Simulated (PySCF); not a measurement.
Q: Give a PBE0-D3(BJ)/def2-SVP geometry of `[SiH3]C1=C/C=C\C=C/C=C\1`.

A: 
```
atom  x, y, z in Å
Si1    2.7672   -0.4820   -0.5015
C2     1.0760   -0.0062    0.1706
C3     0.5942    1.2306   -0.0657
C4    -0.6829    1.7881    0.3978
C5    -1.9048    1.2799    0.1687
C6    -2.2302    0.0475   -0.5584
C7    -1.7586   -1.1851   -0.3084
C8    -0.8225   -1.5588    0.7573
C9     0.3879   -1.0265    0.9860
H10    3.6775   -0.8770    0.6200
H11    3.3570    0.6817   -1.2305
H12    2.6651   -1.6515   -1.4277
H13    1.2242    1.9359   -0.6255
H14   -0.6226    2.7694    0.8848
H15   -2.7680    1.8783    0.4868
H16   -3.0025    0.1483   -1.3313
H17   -2.1750   -2.0156   -0.8920
H18   -1.1397   -2.3937    1.3950
H19    0.9809   -1.4553    1.8046
```

Orientation and origin are arbitrary. Atoms count from 1 in this order. Of the pairs four or more bonds apart, C5···C9 is among the closest relative to their van der Waals radii: 3.35 Å, 99 % of the sum of Bondi's values. The 8-membered ring C2–C3–C4–C5–C6–C7–C8–C9 has internal angles of 124.4° to 127.2°; it is puckered, 0.40 Å rms from its mean plane, widest ring torsion 60°. The 8 C–C bonds span 1.342 Å (C8=C9, drawn double) to 1.476 Å (C2–C9, drawn single), a spread of 0.134 Å. Si1 (SiH3 silicon) is tetrahedral (angles from 107.4° to 111.0°).

Bonds between heavy atoms (Å): Si1–C2 1.881, C2=C3 1.348, C3–C4 1.469, C4=C5 1.343, C5–C6 1.467, C6=C7 1.343, C7–C8 1.467, C8=C9 1.342, C2–C9 1.476.

Computed with PBE0-D3(BJ)/def2-SVP geometry optimisation, gas phase in PySCF 2.14.0.

Point group: C1 (no symmetry element, even within 0.4 Å). Not checked by PBE0-D3(BJ)/def2-SVP frequencies. The numbers are those of one conformer (C2–C3–C4–C5 -57°, C4–C5–C6–C7 55°, C6–C7–C8–C9 -55°, Si1–C2–C9–C8 -122°).

On one thread, Intel Xeon Platinum 8488C (x86_64), no GPU, shared host with 192 logical CPUs at a one-minute load of 167, this took 3.0 min and 0.84 GiB of memory at its peak. That covers the optimisation of the geometry.
